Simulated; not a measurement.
Values are calculated unless marked as measured or tabulated.
Species: the lawrencium ion Lr2+. Configuration: [Rn] 5f14 7s1. Code: a radial shooting solver on a logarithmic mesh with Libxc functionals. Model: non-relativistic Kohn-Sham, PBE, spin-polarised, spherical densities, point nucleus; open shells are filled with parallel spins first (spin-orbit coupling, left out, can overturn this in heavy ions); relativity is left out, which matters for an element this heavy.

Normalised radial functions P(r) = r R(r), r in bohr:

```
   r/bohr * 6p up, o 5f up, + 5f down (the largest magnitude, 1.09, reaches the edge; | marks zero, & curves that meet)
0.0005701                             &
 0.000785                             &
 0.001081                             &
 0.001477                             &
 0.002034                             &
 0.002801                             &
 0.003857                             &
 0.005312                             &*
 0.007257                             &*
 0.009994                             & *
  0.01376                             & *
  0.01895                             &  *
   0.0261                             &   *
  0.03566                             |&  *
  0.04911                             |&*
  0.06762                           * |  &
  0.09313                       *     |      &
   0.1282                         *   |           &
   0.1752                             |  *           &
   0.2413                             |       *    &
   0.3323                             | &
   0.4576              &    *         |
   0.6302  &                 *        |
   0.8678  &                          |      *
    1.186          &                  |                    *
    1.633                   &         |                     *
    2.248                         &   |            *
    3.096                            &|    *
    4.264                             &*
    5.825                             &
    8.022                             &
    11.05                             &
```

6p up: eigenvalue -42.828 eV, 4 radial nodes at r = 0.0580, 0.158, 0.352, 0.773 bohr, <r> = 1.61 bohr, 90 % of the charge inside 2.32 bohr. 5f up: eigenvalue -38.942 eV, 1 radial node at r = 0.344 bohr, <r> = 0.920 bohr, 90 % of the charge inside 1.44 bohr. 5f down: eigenvalue -38.905 eV, 1 radial node at r = 0.344 bohr, <r> = 0.920 bohr, 90 % of the charge inside 1.43 bohr.

Cost: the calculation behind this took 0.52 s of wall time on one thread (processor not recorded).
